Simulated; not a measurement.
Reactions of C2H7ISi (`CC[SiH2]I`).

Program: an electronic-structure code. Geometries: PBE0-D4/def2-TZVP. ΔE: electronic, gas phase. CBS: MP2 limit from def2 TZ/QZ plus the TZ coupled-cluster correction, frozen cores. This one scheme is used for every species. Functionals use def2-TZVPP. def2 core potentials past Kr. For I, Te outer-core shells are correlated without core-valence functions, which leaves a few kJ/mol of doubt a bond. Each species was taken in one conformer, which may not be the lowest.

```json
{"reaction": "`CC[SiH2]I` + PH₃ → `CC[SiH2]P` + HI", "CCSD(T)/CBS(def2) (kcal/mol)": "17.5"}
{"reaction": "`CC[SiH2]I` + `BN=CO` → `B/N=C\\OCC` + `[SiH3]I`", "CCSD(T)/CBS(def2) (kcal/mol)": "20.3"}
{"reaction": "`CC[SiH2]I` + H₂Te → `CC[SiH2][TeH]` + HI", "CCSD(T)/CBS(def2) (kcal/mol)": "6.3"}
{"reaction": "`CC[SiH2]I` + NH₃ → `CC[SiH2]N` + HI", "CCSD(T)/CBS(def2) (kcal/mol)": "12.1"}
{"reaction": "`CC[SiH2]I` + H₂ → `CC[SiH3]` + HI", "CCSD(T)/CBS(def2) (kcal/mol)": "18.3"}
{"reaction": "`CC[SiH2]I` + H₂O → `O[SiH2]I` + `CC`", "CCSD(T)/CBS(def2) (kcal/mol)": "?"}
{"reaction": "`CC[SiH2]I` + `O[SiH3]` → `CCO[SiH3]` + `[SiH3]I`", "CCSD(T)/CBS(def2) (kcal/mol)": "?"}
```

Fill in the missing values. (Estimate.)

Computed: `CC[SiH2]I` + H₂O → `O[SiH2]I` + `CC`: -22.2 kcal/mol; `CC[SiH2]I` + `O[SiH3]` → `CCO[SiH3]` + `[SiH3]I`: +19.6 kcal/mol.

Largest T1 diagnostic: 0.015, for `BN=CO`.

Wall times of runs on species here (2 to 14 atoms): PBE0-D4/def2-TZVPP single point (18 runs), 0.05 to 14 s each; CCSD(T)/def2-TZVPP single point (18 runs), 0.1 s to 9.7 min each. They ran on 2 to 4 threads of various AMD EPYC, Arm Neoverse and Intel Xeon processors (where recorded). Some hosts were shared, and the program was a development build.
